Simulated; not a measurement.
C₂H₆AlI⁺, that is AlMe2I with one electron fewer. The state is a doublet with charge 1. Geometry PBE-D4/def2-SVP, that of the neutral singlet.

```xyz
10

Al   -0.018    0.496   -0.342
C     1.233   -0.922   -0.856
H     0.675   -1.836   -1.153
H     1.875   -1.210    0.005
H     1.891   -0.634   -1.699
C    -1.216    0.409    1.207
H    -0.624    0.414    2.148
H    -1.796   -0.539    1.204
H    -1.930    1.255    1.250
I    -0.090    2.567   -1.763
```

In the def2 sets I takes a core potential; there is no spin–orbit coupling.

**Question.** Estimate the α-spin orbital energies around the gap (eV) with PBE-D4/def2-TZVP, r2SCAN-D4/def2-TZVP, PBE0-D4/def2-TZVP.

**Answer.** 
```csv
orbital,PBE-D4/def2-TZVP,r2SCAN-D4/def2-TZVP,PBE0-D4/def2-TZVP
HOMO−5,-14.54,-14.90,-15.94
HOMO−4,-14.47,-14.82,-15.83
HOMO−3,-12.88,-13.29,-14.36
HOMO−2,-12.86,-13.22,-14.14
HOMO−1,-12.21,-12.57,-13.62
HOMO,-12.20,-12.56,-13.44
LUMO,-6.74,-6.40,-5.92
LUMO+1,-6.11,-5.70,-5.26
LUMO+2,-4.25,-3.67,-3.39
LUMO+3,-4.05,-3.56,-3.28
LUMO+4,-3.14,-2.49,-2.42
LUMO+5,-2.48,-1.89,-1.53
β HOMO,-12.04,-12.39,-13.00
β LUMO,-11.54,-11.59,-11.10
```

Wall-clock times with 10 atoms in the input: PBE-D4/def2-TZVP single point, 4.5 s; PBE0-D4/def2-TZVP single point, 7.5 s; r2SCAN-D4/def2-TZVP single point, 9.5 s. They ran on 2 threads of AMD EPYC 7R13. Each time covers all that its run computed. The hosts were shared with other jobs. The program was a development build.
